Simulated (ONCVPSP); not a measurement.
What one change does to a pseudopotential (Ra, ONCV)

* Element: radium (Ra)
* Generator: ONCVPSP 4.0.1
* Type: optimised norm-conserving Vanderbilt (ONCV)
* Functional: PBE
* Relativity: fully relativistic
* Frozen core: [Xe] 4f14 5d10
* Valence charge: 10
* Reference configuration: 6s2 6p6 7s1.75 (charge +0.25)
* Partial waves: 6s+7s: rc 2.75 bohr, ncon 4, nbas 7, qcut 5.3 1/bohr, 2 projectors; 6p: rc 2.80 bohr, ncon 4, nbas 7, qcut 5.9 1/bohr, 2 projectors, debl 1.4 Ha; d scattering state at 0.38 Ha: rc 2.45 bohr, ncon 4, nbas 7, qcut 3.4 1/bohr, 2 projectors, debl 0.8 Ha
* Local potential: polynomial inside 2.45 bohr (lpopt 3, dvloc0 0 Ha)
* Core correction: Teter function, fcfact 4.25, rcfact 1.65

Open shells are filled in proportion to 2j + 1.

In the d channel the program set the typed energies aside and used 0.050, 0.850 Ha (j = l + 1/2; the other j can differ).

All-electron outer shells of the reference configuration (PBE, scalar-relativistic, ld1.x):

| shell | level (eV) | outermost node (bohr) | outermost maximum (bohr) |
| --- | --- | --- | --- |
| 6s | -36.29 | 0.86 | 1.53 |
| 6p | -17.89 | 0.98 | 1.84 |
| 7s | -4.33 | 2.00 | 4.00 |

Change: functional LDA (Perdew-Wang 92).

Cutoffs: the cutoffs (Ha) at which the residual kinetic energy of the hardest occupied pseudo-wave falls to 1 and 0.1 mHa per electron; they do not see the model core or the augmentation charge, which bear on the density cutoff. Errors are all-electron minus pseudo energies relative to the spin-unpolarised reference configuration.

Q: What does the change do?

A: The potential gets neither clearly harder nor softer (9.0 Ha and 11 Ha → 8.9 Ha and 11 Ha); of the 4 tests that both files solve, the error grows in 0 and shrinks in 3 by more than 15 % and 0.3 meV (median size 2.7 → 0.9 meV); neither file shows a bound ghost.

```csv
quantity,base,changed
"cutoff, loose",9.0 Ha,8.9 Ha
"cutoff, tight",11 Ha,11 Ha
loose cutoff by channel,"s 8.1 Ha, p 9.0 Ha","s 8.1 Ha, p 8.9 Ha"
bound ghosts,none,none
GHOST(+) flags under 300 eV,none,none
"error for 6s2 6p6 7s2, meV [ΔE -0.95 → -0.99 eV]",-0.2,0.0
"error for 6s2 6p6 7s1, meV [ΔE 4.49 → 4.65 eV]",-3.8,-0.7
"error for 6s2 6p6 7s0, meV [ΔE 14.62 → 14.98 eV]",-44,-8.7
"error for 6s2 6p6 6d0.5 7s1.5, meV [ΔE 0.04 → 0.01 eV]",-1.6,-1.1
s: phases at 2.80 bohr within 0.05 rad from the reference energy up to (Ha; the scan ends near 5),2.5,2.7
p3/2: phases at 2.85 bohr within 0.05 rad from the reference energy up to (Ha; the scan ends near 5),4.4,4.4
p1/2: phases at 2.85 bohr within 0.05 rad from the reference energy up to (Ha; the scan ends near 5),2.9,3.3
d5/2: phases at 2.48 bohr within 0.05 rad from the reference energy up to (Ha; the scan ends near 5),2.5,2.5
d3/2: phases at 2.48 bohr within 0.05 rad from the reference energy up to (Ha; the scan ends near 5),2.5,2.5
"rms error of d²Exc/dni dnj with the model core, mHa",0.87,0.97
```

Timing: of two timed runs behind this, the shorter took 6.2 s of wall time and the longer 6.3 s, on one thread (processor not recorded).
